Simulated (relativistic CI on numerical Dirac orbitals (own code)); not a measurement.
## Calculated levels, Cn90+

These numbers are calculated, not measured: Dirac-Coulomb-Breit CI, KLI orbitals optimised for each configuration, model QED, unscaled Slater integrals (own radial code, finite nucleus).

Configuration list (outside the closed core [Ne]): 3s²3p⁶3d⁴, 3s²3p⁵3d⁵, 3s²3p⁴3d⁶, 3s3p⁶3d⁵, 3p⁶3d⁶, 3s3p⁵3d⁶, 3s²3p⁶3d³4s, 3s²3p⁶3d³4p, 3s²3p⁶3d³4d, 3s²3p⁵3d⁴4s, 3s²3p⁶3d³4f, 3s²3p⁶3d²4s², 3s²3p⁶3d²4s4p, 3s²3p⁶3d²4s4d, 3s²3p⁶3d³5s, 3s²3p⁵3d³4s². Levels of other configurations are missing.

The lowest level is 3s²3p⁶3d⁴ ³P0, with 62 % of that term; Hund's rules for 3s²3p⁶3d⁴ give ⁵D with J = 0, of which the calculation keeps J, while another term leads.

```csv
No.,Configuration,Term,J,E (eV),%,Lifetime (s)
1,3s²3p⁶3d⁴,³P,0,0.00,62,
2,3s²3p⁶3d⁴,⁵D,1,488.86,50,7.59e-10
3,3s²3p⁶3d⁴,¹G,4,504.53,28,
4,3s²3p⁶3d⁴,¹D,2,515.73,23,7.42e-07
5,3s²3p⁶3d⁴,³F,3,520.39,33,7.81e-05
6,3s²3p⁶3d⁴,⁵D,2,990.20,63,4.79e-10
7,3s²3p⁶3d⁴,⁵D,0,992.88,68,3.85e-10
8,3s²3p⁶3d⁴,³H,4,994.04,41,7.57e-10
9,3s²3p⁶3d⁴,⁵D,3,999.74,46,7.66e-10
10,3s²3p⁶3d⁴,³H,5,1000.38,65,1.66e-09
11,3s²3p⁶3d⁴,¹I,6,1002.41,58,2.78e-06
12,3s²3p⁶3d⁴,³F,3,1016.47,44,1.29e-09
13,3s²3p⁶3d⁴,³D,1,1016.72,49,9.07e-10
14,3s²3p⁶3d⁴,³G,4,1017.05,48,4.68e-09
15,3s²3p⁶3d⁴,³F,2,1022.80,34,2.74e-09
16,3p⁵3d⁵(2D),³F°,4,1027.89,32,1.65e-11
17,3p⁵3d⁵(2D),³P°,2,1038.25,24,1.55e-11
18,3s²3p⁶3d⁴,³F,2,1045.91,58,9.21e-10
19,3s²3p⁶3d⁴,³F,4,1054.07,64,3.24e-09
20,3p⁵3d⁵(2D),³D°,3,1055.70,30,1.49e-11
21,3s²3p⁶3d⁴,¹D,2,1080.98,58,2.45e-08
22,3p⁵3d⁵(2F),³D°,1,1106.06,32,9.39e-14
23,3s²3p⁶3d⁴,¹S,0,1114.78,65,7.20e-09
24,3s²3p⁶3d⁴,⁵D,4,1498.04,45,4.21e-10
25,3s²3p⁶3d⁴,⁵D,3,1501.01,42,3.83e-10
26,3s²3p⁶3d⁴,³H,6,1506.83,58,9.49e-10
27,3p⁵3d⁵(6S),⁷P°,4,1506.88,28,9.96e-12
28,3s²3p⁶3d⁴,³G,5,1508.70,65,7.53e-10
29,3s²3p⁶3d⁴,³D,1,1510.98,38,3.33e-10
30,3p⁵3d⁵(2H),³H°,6,1519.24,41,1.96e-11
31,3p⁵3d⁵(2F),³F°,3,1519.75,22,1.01e-11
32,3p⁵3d⁵(4D),⁵F°,5,1520.38,29,1.55e-11
33,3p⁵3d⁵(2H),³I°,7,1523.55,49,3.59e-11
34,3p⁵3d⁵(2F),³F°,2,1525.32,23,2.33e-12
35,3s²3p⁶3d⁴,³F,2,1525.69,45,5.28e-10
36,3s²3p⁶3d⁴,³D,3,1527.69,36,6.97e-10
37,3p⁵3d⁵(4P),³P°,1,1530.63,28,1.12e-11
38,3p⁵3d⁵(2F),³F°,4,1531.17,34,1.20e-11
39,3s²3p⁵3d⁵,³F°,3,1534.32,21,3.29e-12
40,3s²3p⁶3d⁴,¹S,0,1541.17,57,9.14e-10
41,3p⁵3d⁵(2G),³H°,6,1544.12,45,3.37e-11
42,3p⁵3d⁵(2D),³F°,4,1547.41,43,1.33e-12
43,3p⁵3d⁵(2S),³P°,2,1549.79,22,5.86e-13
44,3p⁵3d⁵(2G),³G°,5,1550.30,35,1.61e-12
45,3p⁵3d⁵(2D),³D°,3,1551.86,32,1.49e-12
46,3p⁵3d⁵(4F),³G°,4,1552.62,25,1.31e-11
47,3s²3p⁶3d⁴,¹G,4,1553.50,57,8.69e-10
48,3p⁵3d⁵(2F),³G°,5,1555.34,41,5.77e-13
49,3s²3p⁶3d⁴,³F,3,1556.18,62,7.66e-10
50,3s²3p⁶3d⁴,³P,1,1558.66,83,5.73e-10
51,3s²3p⁶3d⁴,¹D,2,1560.94,45,8.58e-10
52,3p⁵3d⁵(4P),³D°,2,1561.95,32,5.80e-13
53,3p⁵3d⁵(2F),³D°,1,1566.36,36,5.46e-12
54,3p⁵3d⁵(2G),³F°,2,1575.00,23,1.05e-12
55,3p⁵3d⁵(2F),¹F°,3,1583.33,18,2.45e-13
56,3p⁵3d⁵(2F),³G°,5,1584.75,39,4.08e-13
57,3p⁵3d⁵(2D),³P°,0,1592.98,57,9.71e-14
58,3p⁵3d⁵(2G),³F°,4,1594.03,31,2.37e-13
59,3p⁵3d⁵(2D),³D°,2,1594.82,37,1.46e-12
60,3p⁵3d⁵(2F),³D°,1,1602.37,24,8.30e-14
61,3p⁵3d⁵(2D),³P°,1,1613.02,40,2.24e-12
62,3p⁵3d⁵(2D),³F°,3,1614.77,38,1.21e-12
63,3p⁵3d⁵(2G),³F°,3,1615.69,25,8.93e-14
64,3p⁵3d⁵(2H),¹G°,4,1618.13,28,7.79e-14
65,3p⁵3d⁵(2D),³P°,0,1619.69,77,4.36e-12
66,3p⁵3d⁵(2F),³D°,2,1619.77,30,8.60e-14
67,3p⁵3d⁵(2D),³F°,3,1629.14,29,9.03e-14
68,3p⁵3d⁵(2D),³D°,1,1632.57,27,8.36e-14
69,3p⁵3d⁵(2D),³D°,2,1635.45,31,8.79e-14
70,3p⁵3d⁵(6S),⁷P°,4,2001.04,39,7.26e-12
```

Energies count from the lowest computed level; ° marks odd parity; lifetimes are radiative, by E1, M1, E2, M2 decay to levels of this space only; some are left blank where a channel outside the calculation adds to the decay or the decay crosses a small, uncertain gap. Percentages are summed over parent terms; the parents shown are those of the largest component, closed shells are left out there.

The mean weight of the leading LS term, summed over parents, in these 70 levels is 41 %, and that of the leading jj configuration (from the same eigenvectors) 100 %, so jj coupling describes them better and the LS labels are nominal.

At this charge energies of transitions that change n are usually good to better than 1 %, and those within a shell (Δn = 0) to a few per cent.

LS names give the leading component of a level, which can be under half, so a name can repeat, a term be missing and a line seem to break the LS rules.

Run time: the run behind this took 1.6 s of wall time on one thread (processor not recorded).
